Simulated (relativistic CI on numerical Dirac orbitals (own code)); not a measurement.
Calculated at this level of theory: Dirac-Coulomb-Breit CI, KLI orbitals optimised for each configuration, model QED, unscaled Slater integrals (own radial code, finite nucleus).

The strongest absorption lines from the ground level of an ion, among the configurations computed and to levels below about 15000 eV (vacuum wavelength in Å, gf): 1.1095 (0.047), 1.1497 (0.072), 1.4822 (0.11), 1.6012 (0.00017), 1.6355 (0.27), 2.4224 (0.00013), 5.5799 (1), 45.688 (0.042).

(1) Which ion is it?
A. Lr89+
B. Fr75+
C. Lr91+
D. Lr93+

## Answers

(1) C. Lr91+ has 12 electrons and the ground level 3s2 1S_0; the strongest line goes to 3s.3p 1P°_1. The pattern of lines fixes the number of electrons, and along that sequence the line energies rise steadily with the charge (about as its square where n changes within one kind of shell, about linearly where n is kept but much faster in heavy ions where fine structure, which grows about as Z⁴, sets the gap, and irregularly where shells cross), which fixes Z. Configurations outside the model, such as inner-shell arrays, can give stronger lines. At this charge energies of transitions that change n are usually good to better than 1 %, and those within a shell (Δn = 0) to a few per cent.

LS names give the leading component of a level, which can be under half, so a name can repeat, a term be missing and a line seem to break the LS rules.

The run behind this needed 0.83 s (wall time) on one thread (processor not recorded).
